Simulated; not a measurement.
Si4+, 10 electrons, occupied as [Ne] (the NIST ground configuration).

Calculated with a radial shooting solver on a logarithmic mesh with Libxc functionals: Dirac Kohn-Sham, LDA (Slater exchange, Perdew-Wang correlation), spin-unpolarised, spherical densities, point nucleus.

Energy parts (hartree):
part                      energy
total                 -285.03081
kinetic                285.66959
electron-nucleus      -661.65219
Hartree                109.37095
exchange-correlation   -18.41915

Orbitals (lengths in bohr, moments of r in powers of bohr; r(max) is where P^2 peaks; r(90%) holds 90 % of the orbital's charge):
| orbital | occ. | eigenvalue (hartree) | r(max) | r(90%) | small-component weight |
|---|---|---|---|---|---|
| 1s1/2 | 2 | -67.37653 | 0.07283 | 0.199 | 2.44e-03 |
| 2s1/2 | 2 | -7.04134 | 0.4548 | 0.891 | 3.51e-04 |
| 2p1/2 | 2 | -5.47604 | 0.3843 | 0.889 | 3.32e-04 |
| 2p3/2 | 4 | -5.45182 | 0.3859 | 0.892 | 3.30e-04 |

The highest occupied level is 2p3/2 at -148.35 eV. For comparison, the ionisation energy in NIST's Atomic Spectra Database is 166.77 eV (measured). In exact Kohn-Sham theory the highest level is minus the ionisation energy, but local and semilocal functionals leave it too shallow, through self-interaction and a potential that decays too fast; potentials with the right tail come closer.

The calculation behind this took 0.04 s on one thread (processor not recorded).
